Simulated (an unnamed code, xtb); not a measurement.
## Ligand exchange: BrF + C3H8O → HOF + C3H7Br

Species: BrF (bromine fluoride), singlet; C3H8O (1-propanol) `CCCO`, singlet; HOF (hypofluorous acid) `OF`, singlet; C3H7Br (1-bromopropane) `CCCBr`, singlet. The partners trade Br for OH: F–Br and C–OH bonds give way to F–OH and C–Br.

Shapes, held fixed at every level: PBE0-D4/def2-TZVP. Flexible molecules stand in one conformer, not always the lowest. Programs: unnamed code, xtb 6.7.1. Electronic energies: no zero-point or thermal term.

| level | kind | ΔE (kJ/mol) | less CCSD(T)/def2-TZVPP | core time (sum over the molecules) |
| --- | --- | --- | --- | --- |
| GFN1-xTB | semi-empirical | +198.3 | +64.4 | – |
| HF/def2-TZVPP | Hartree–Fock | +159.7 | +25.8 | – |
| r2SCAN-D4/def2-TZVPP | meta-GGA | +132.5 | -1.4 | 30 s |
| B3LYP/6-31G* (Cartesian functions) | global hybrid | +127.7 | -6.2 | 16 s |
| B3LYP-D4/def2-TZVPP | global hybrid | +141.0 | +7.1 | 27 s |
| PBE0-D4/def2-TZVPP | global hybrid | +136.0 | +2.1 | 17 s |
| B2PLYP/def2-TZVPP | double hybrid | +143.7 | +9.8 | 36 s |
| MP2/def2-TZVPP | perturbation theory | +138.7 | +4.8 | – |
| CCSD(T)/def2-TZVPP | coupled cluster or CI | +133.9 | 0.0 | 14 min |

The highest level, CCSD(T)/def2-TZVPP, gives ΔE = +133.9 kJ/mol; the levels span +127.7 to +198.3. GFN1-xTB strays far from the other rows. The column of differences is taken from that level and isn't an error. No measured value is set beside it here. Relativity is left out for Br. Outer-core shells of Br are correlated in most correlated rows, in sets that cover them unevenly. Core time is wall time times threads, on shared x86 and Arm servers, and rough.

Time and hardware: various AMD EPYC and Arm Neoverse processors (where recorded). CCSD(T)/def2-TZVPP single point in the unnamed code (4 runs, 2 to 12 atoms), 1 s to 3.1 min each on 2 to 4 threads. Some hosts were shared with other jobs. The unnamed code was a development build.
